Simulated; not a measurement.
Reaction (ligand exchange at the Si–N bond): `BN([SiH3])[SiH2]C` + `O[Si](F)(Cl)O[SiH3]` → `F[Si](Cl)(O[SiH3])O[SiH3]` + `BN[SiH2]C`

Calculated with an electronic-structure code (gas phase, PBE0-D4/def2-TZVP geometries, no zero-point term in ΔE). CBS: MP2 limit from def2 TZ/QZ plus the TZ coupled-cluster correction, frozen cores. This one scheme is used for every species. Functionals use def2-TZVPP. B3LYP here is the variant with VWN-RPA as its local correlation; programs differ in this. One conformer a species, not always the lowest.

`BN([SiH3])[SiH2]C`:

```xyz
15

B    -0.293    1.591    0.932
N    -0.409    0.227    0.606
Si   -1.920   -0.643    0.751
Si    1.029   -0.607    0.023
C     1.494   -0.035   -1.684
H     0.775    2.132    0.819
H    -1.245    2.210    1.317
H    -1.813   -1.696    1.794
H    -2.993    0.316    1.105
H    -2.236   -1.308   -0.541
H     2.143   -0.382    0.979
H     0.692   -2.058    0.010
H     0.680   -0.214   -2.389
H     1.718    1.035   -1.682
H     2.379   -0.568   -2.041
```

`O[Si](F)(Cl)O[SiH3]`:

```xyz
10

O     2.087    0.807    1.172
Si    0.521    0.421    1.115
F    -0.361    1.594    1.707
Cl    0.255   -1.201    2.292
O     0.029    0.146   -0.387
Si   -1.014   -0.639   -1.389
H     2.421    1.464    0.560
H    -0.511   -0.469   -2.772
H    -1.060   -2.078   -1.033
H    -2.367   -0.045   -1.264
```

`F[Si](Cl)(O[SiH3])O[SiH3]`:

```xyz
13

F     1.045    2.091   -0.893
Si    0.317    0.713   -0.642
Cl   -0.760    0.282   -2.311
O     1.431   -0.401   -0.387
Si    1.949   -1.958   -0.482
O    -0.653    0.851    0.622
Si   -2.097    1.315    1.258
H     1.600   -2.519   -1.810
H     3.417   -1.957   -0.293
H     1.299   -2.756    0.587
H    -2.241    0.646    2.571
H    -2.110    2.788    1.431
H    -3.196    0.904    0.350
```

`BN[SiH2]C`:

```xyz
12

B    -1.955   -0.934    0.402
N    -1.149   -0.027   -0.291
Si    0.556   -0.199   -0.648
C     1.599    0.938    0.398
H    -3.111   -0.678    0.592
H    -1.471   -1.957    0.797
H    -1.595    0.823   -0.608
H     0.768    0.128   -2.085
H     0.903   -1.619   -0.400
H     2.657    0.829    0.144
H     1.323    1.984    0.239
H     1.475    0.711    1.459
```

```csv
level,ΔE (kJ/mol),difference from CCSD(T)/CBS
PBE-D4,-58.4,5.8
r2SCAN-D4,-65.4,-1.2
PBE0-D4,-61.5,2.7
B3LYP-D4,-69.5,-5.3
ωB97X-V,-65.5,-1.3
ωB97M-V,-63.9,0.3
B2PLYP,-70.6,-6.4
PBE,-61.6,2.6
r2SCAN,-65.9,-1.7
PBE0,-64.0,0.2
B3LYP,-74.7,-10.5
HF/def2-TZVPP,-84.9,-20.7
MP2/def2-TZVPP,-62.0,2.2
SCS-MP2/def2-TZVPP,-66.8,-2.6
CCSD/def2-TZVPP,-67.1,-2.9
CCSD(T)/def2-TZVPP,-63.7,0.5
HF/def2-QZVPP,-86.3,-22.1
MP2/def2-QZVPP,-62.8,1.4
SCS-MP2/def2-QZVPP,-67.6,-3.4
HF/CBS(def2),-86.5,-22.3
MP2/CBS(def2),-62.6,1.6
CCSD/CBS(def2),-67.7,-3.5
CCSD(T)/CBS,-64.2,0
```

Largest T1 diagnostic among the species: 0.012.

In def2-TZVPP, CCSD(T) changes the Hartree–Fock value by +21.2 kJ/mol (the triples alone add +3.4 kJ/mol) and MP2 changes it by +22.9 kJ/mol. The D4 term adds +5.3 kJ/mol with B3LYP and +2.5 kJ/mol with PBE0; it sums over pairs of atoms, weighted by their polarisabilities, and B3LYP, whose exchange is more repulsive, gets the larger term.

CCSD(T)/CBS has its own doubt, a few kJ/mol and more with outer-core shells, so smaller differences from it don't rank the levels.

Wall times of runs on species here (10 to 15 atoms): MP2/def2-QZVPP single point (3 runs), 2.7 to 26 s each on one NVIDIA H100 GPU, with 2 threads; PBE-D4/def2-TZVPP single point (4 runs), 1.8 to 12 s each on 2 threads, plus one NVIDIA H100 GPU for 3 of the runs; B3LYP-D4/def2-TZVPP single point (4 runs), 1.9 to 16 s each on 2 threads, plus one NVIDIA H100 GPU for 3 of the runs; B97M-V/def2-TZVPP single point (2 runs), 3.6 to 14 s each on 2 threads, plus one NVIDIA H100 GPU for one of the runs; CCSD(T)/def2-QZVPP single point, 17 s on one NVIDIA H100 GPU, with 2 threads; PBE0-D4/def2-TZVP vibrational analysis (2 runs), 90 s to 3.8 min each on 2 threads, plus one NVIDIA H100 GPU for one of the runs. The processor was AMD EPYC 7R13 (where recorded). Some hosts and some GPUs were shared with other jobs. The program was a development build.
